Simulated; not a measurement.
Species: the fermium ion Fm55+. Configuration: [Kr] 4d9. Method: non-relativistic Kohn-Sham, TPSS, spin-polarised, spherical densities, point nucleus; open shells are filled with parallel spins first (spin-orbit coupling, left out, can overturn this in heavy ions); meta-GGA in the generalised Kohn-Sham scheme; relativity is left out, which matters for an element this heavy; computed with a radial shooting solver on a logarithmic mesh with Libxc functionals.

Normalised radial functions P(r) = r R(r), r in bohr:

r,3d down,4s up,4d up
0.001802,0.0003,0.2838,0.0002
0.002327,0.0007,0.3466,0.0005
0.003006,0.0015,0.4158,0.0010
0.003852,0.0031,0.4847,0.0020
0.004976,0.0065,0.5494,0.0042
0.006428,0.0134,0.5935,0.0086
0.008303,0.0271,0.5963,0.0175
0.01073,0.0540,0.5309,0.0349
0.01385,0.1052,0.3690,0.0678
0.0179,0.1990,0.0928,0.1279
0.02312,0.3633,-0.2826,0.2323
0.02986,0.6332,-0.6815,0.4011
0.03858,1.0408,-0.9488,0.6485
0.04983,1.5889,-0.8788,0.9599
0.06437,2.2113,-0.3325,1.2585
0.08315,2.7413,0.5664,1.3776
0.1074,2.9396,1.3038,1.0909
0.1387,2.6267,1.1874,0.2605
0.1792,1.8667,-0.0124,-0.9344
0.2297,1.0203,-1.5135,-1.9066
0.2967,0.3836,-2.2264,-2.1267
0.3832,0.0915,-1.6993,-1.5124
0.495,0.0121,-0.7402,-0.6741
0.6395,0.0008,-0.1737,-0.1731
0.826,0.0000,-0.0192,-0.0222
1.067,0.0000,-0.0008,-0.0012
1.378,0.0000,0.0000,0.0000

3d down: eigenvalue -7358.8 eV, 0 radial nodes, <r> = 0.126 bohr, 90 % of the charge inside 0.193 bohr. 4s up: eigenvalue -3857.4 eV, 3 radial nodes at r = 0.0192, 0.0712, 0.179 bohr, <r> = 0.302 bohr, 90 % of the charge inside 0.426 bohr. 4d up: eigenvalue -3458.5 eV, 1 radial node at r = 0.147 bohr, <r> = 0.285 bohr, 90 % of the charge inside 0.414 bohr.

The run behind this took 0.16 s on one thread (processor not recorded).
